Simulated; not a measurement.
C₈H₁₆BeN₂⁺, that is BeEt2(NCMe)2 with one electron fewer. The state is a doublet with charge 1. Geometry PBE-D4/def2-SVP, that of the neutral singlet; atoms count from 1.

Cartesian coordinates in Å:
```
Be 0.305 -0.341 0.454
C -0.494 -1.797 1.114
C -1.872 -2.162 0.556
H -0.556 -1.664 2.220
H 0.211 -2.651 0.968
H -2.327 -3.078 1.003
H -2.612 -1.343 0.712
H -1.841 -2.337 -0.544
C 1.915 0.213 1.000
C 2.484 1.480 0.355
H 2.622 -0.637 0.852
H 1.857 0.346 2.107
H 3.491 1.781 0.731
H 2.586 1.373 -0.749
H 1.819 2.360 0.515
N -0.807 1.003 0.659
C -1.501 1.855 1.059
C -2.357 2.907 1.577
H -3.366 2.847 1.122
H -1.926 3.905 1.359
H -2.461 2.801 2.676
N 0.383 -0.531 -1.290
C 0.607 -0.859 -2.390
C 0.899 -1.282 -3.747
H 1.041 -0.402 -4.406
H 0.071 -1.899 -4.151
H 1.829 -1.885 -3.763
```

(1) Estimate the Mulliken populations from the PBE0/def2-TZVP orbitals of the program.

(2) Where does the spin sit?

(3) And the Mayer bond orders between heavy atoms (over 0.3)?

## Answers

(1) 
```csv
atom,charge (e),spin (α − β)
Be1,-0.02,0.20
C2,-0.25,0.33
C3,-0.38,0.01
H4,0.14,0.00
H5,0.14,0.00
H6,0.18,0.05
H7,0.12,0.00
H8,0.12,0.00
C9,-0.25,0.33
C10,-0.38,0.01
H11,0.14,0.00
H12,0.14,0.00
H13,0.18,0.05
H14,0.12,0.00
H15,0.12,0.00
N16,0.05,-0.02
C17,0.03,0.02
C18,-0.26,0.00
H19,0.20,0.00
H20,0.20,0.00
H21,0.21,0.00
N22,0.05,-0.02
C23,0.03,0.02
C24,-0.26,0.00
H25,0.20,0.00
H26,0.20,0.00
H27,0.21,0.00
```
Mulliken values depend strongly on the basis.

(2) Summed by element: Be 0.20, C 0.72, H 0.11, N -0.04, of 1 unpaired in all. Largest on single atoms: C9 0.33, C2 0.33, Be1 0.20.

(3) Be1–C2 0.69 (1.79 Å); Be1–C9 0.69 (1.79 Å); Be1–N16 0.72 (1.76 Å); Be1–N22 0.72 (1.76 Å); C2–C3 1.04 (1.53 Å); C9–C10 1.04 (1.53 Å); N16–C17 2.47 (1.17 Å); C17–C18 0.97 (1.45 Å); N22–C23 2.47 (1.17 Å); C23–C24 0.97 (1.45 Å).
